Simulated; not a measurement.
The same group exchange along the group B, Al, Ga.

Calculated with an electronic-structure code (gas phase, PBE0-D4/def2-TZVP geometries, no zero-point term in ΔE). CCSD(T)/CBS adds triple-zeta CCSD(T) − MP2 to the extrapolated MP2 energy (def2 sets, frozen cores). This one scheme is used for every species. DFT in def2-TZVPP. For Ga, Se outer-core shells are correlated without core-valence functions, which leaves a few kJ/mol of doubt a bond. Scalar relativity is left out up to krypton. Each species was taken in one conformer, which may not be the lowest.

```tsv
reaction	B97M-V (kJ/mol)	revPBE-D4 (kJ/mol)	RPA@PBE/def2-TZVPP (kJ/mol)	CCSD/CBS(def2) (kJ/mol)	CCSD(T)/CBS(def2) (kJ/mol)
`C[Se]B(Cl)Cl` + BH₃ → `B[Se]C` + `ClBCl`	-38	-36	-36	-35	-34
`C[Se][Al]([Cl])[Cl]` + `[AlH3]` → `C[Se][AlH2]` + `[Cl][AlH][Cl]`	-11	-10	-10	-11	-11
`C[Se][Ga]([Cl])[Cl]` + `[GaH3]` → `C[Se][GaH2]` + `[Cl][GaH][Cl]`	-15	-13	-12	-16	-16
```

Largest T1 diagnostic: 0.013, for `[GaH3]`.

Wall times of runs on species here: PBE0-D4/def2-TZVP vibrational analysis (12 runs), 3.5 s to 4.7 min each. They ran on 2 to 4 threads of various AMD EPYC and Arm Neoverse processors (where recorded). Some shared hosts; development build.
